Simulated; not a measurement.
Stepwise reaction of `[GaH3]` with methanol, as a gas-phase model of exchange steps in deposition or etching. ΔE in kJ/mol; ΔG adds harmonic PBE0-D4 terms to CCSD(T)/CBS, at 1 bar.

Gas-phase electronic energies from the program, PBE0-D4/def2-TZVP geometries. CBS: MP2 limit from def2 TZ/QZ plus the TZ coupled-cluster correction, frozen cores. This one scheme is used for every species. Functionals use def2-TZVPP. B3LYP here is the variant with VWN-RPA as its local correlation; programs differ in this. For Ga outer-core shells are correlated without core-valence functions, which leaves a few kJ/mol of doubt a bond. Scalar relativity is left out up to krypton. One conformer a species, not always the lowest.

| step | reaction | PBE-D4 | B3LYP-D4 | ωB97M-V | CCSD(T)/CBS | ΔG(500 K) |
| --- | --- | --- | --- | --- | --- | --- |
| 2 | `C[O][GaH2]` + CH₃OH → `C[O][GaH][O]C` + H₂ | -37.3 | -40.6 | -36.3 | -42.9 | -40.0 |
| 3 | `C[O][GaH][O]C` + CH₃OH → `C[O][Ga]([O]C)[O]C` + H₂ | -17.5 | -22.5 | -18.0 | -25.4 | -24.1 |

(1) Give the row of step 1, `[GaH3]` + CH₃OH → `C[O][GaH2]` + H₂. (Best estimate.)

(2) By hand: ΔE of the 3 steps together at CCSD(T)/CBS.

## Answers

(1) Computed: 
```json
{"step": "1", "reaction": "`[GaH3]` + CH₃OH → `C[O][GaH2]` + H₂", "PBE-D4": "-53.2", "B3LYP-D4": "-53.1", "ωB97M-V": "-47.2", "CCSD(T)/CBS": "-54.0", "ΔG(500 K)": "-53.9"}
```

(2) (-54.0) + (-42.9) + (-25.4) = -122.3 kJ/mol, or -40.8 kJ/mol a step.

In ΔE each step is higher than the one before. All are downhill at CCSD(T)/CBS. ΔG lies between -53.9 and -24.1 kJ/mol a step. PBE-D4 differs from CCSD(T)/CBS by 0.8 to 7.9 kJ/mol a step. Isolated molecules leave out the surface, adducts and barriers. Largest T1 diagnostic: 0.015.

Wall times of runs on species here (2 to 16 atoms): PBE-D4/def2-TZVPP single point (6 runs), 0.1 to 7.5 s each on 2 to 4 threads, plus one NVIDIA H100 GPU for one of the runs; PBE0-D4/def2-TZVP vibrational analysis (6 runs), 0.15 s to 3.3 min each on 2 to 4 threads, plus one NVIDIA H100 GPU for one of the runs. They ran on AMD EPYC 7R13 or Arm Neoverse V2 (where recorded). Some hosts and some GPUs were shared, and the program was a development build.
